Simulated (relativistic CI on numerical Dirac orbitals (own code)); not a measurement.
## Hyperfine structure of Pa LI, mass number 231

Computed by Dirac-Coulomb-Breit CI, KLI orbitals optimised for each configuration, model QED (radiative potential, 1s self-energy scaled to tabulated hydrogen-like ionisation energies), unscaled Slater integrals (own radial code, finite nucleus).

Configurations in the expansion (outside the closed core [Ar] 3d10): 4s²4p⁶4d⁵, 4s²4p⁶4d⁴4f, 4s²4p⁵4d⁶, 4s4p⁶4d⁵4f, 4p⁶4d⁷, 4p⁵4d⁸, 4s²4p⁶4d³5s², 4s²4p⁶4d²4f5s², 4s4p⁶4d³4f5s². Double excitations out of closed p, d and f shells are left out; levels of such configurations are missing from the list, as are those of other unlisted configurations, and high levels can miss mixing partners.

Nuclear spin I = 3/2, μ = 1.99 μN, Q = -1.72 b (tables of Stone and Pyykkö). The electronic factors are computed for point nuclear moments, without core polarisation or the Bohr-Weisskopf and QED corrections.

```json
{"Level": "4s²4p⁶4d⁵ ²D3/2", "E (cm⁻¹)": "574792", "A (MHz)": "80270", "B (MHz)": "96400"}
{"Level": "4s²4p⁶4d⁵ ⁴D7/2", "E (cm⁻¹)": "837002", "A (MHz)": "30120", "B (MHz)": "2730"}
{"Level": "4s²4p⁶4d⁵ ⁴G11/2", "E (cm⁻¹)": "841771", "A (MHz)": "44850", "B (MHz)": "-1100"}
{"Level": "4s²4p⁶4d⁵ ⁴G9/2", "E (cm⁻¹)": "849743", "A (MHz)": "38630", "B (MHz)": "7060"}
```

Levels with J = 0, under 50 % of one LS term, or S terms without an open s electron are left out. Small factors come from cancelling terms and can be off by tens of per cent or more.

At this charge energies of transitions that change n are usually good to better than 1 %, and those within a shell (Δn = 0) to a few per cent.

**Question.** Give the hyperfine levels of 4s²4p⁶4d⁵ ²D3/2 relative to its centre of gravity.

**Answer.** With K = F(F + 1) − I(I + 1) − J(J + 1), E = AK/2 + B[¾K(K + 1) − I(I + 1)J(J + 1)]/[2I(2I − 1)J(2J − 1)]: F = 0: -180500, F = 1: -196600, F = 2: -132500, F = 3: 204700 MHz.

LS names give the leading component of a level, which can be under half, so a name can repeat, a term be missing and a line seem to break the LS rules.

The calculation behind this took 2 s of wall time on one thread of Arm Neoverse N1. The host was shared, so the time is rough.
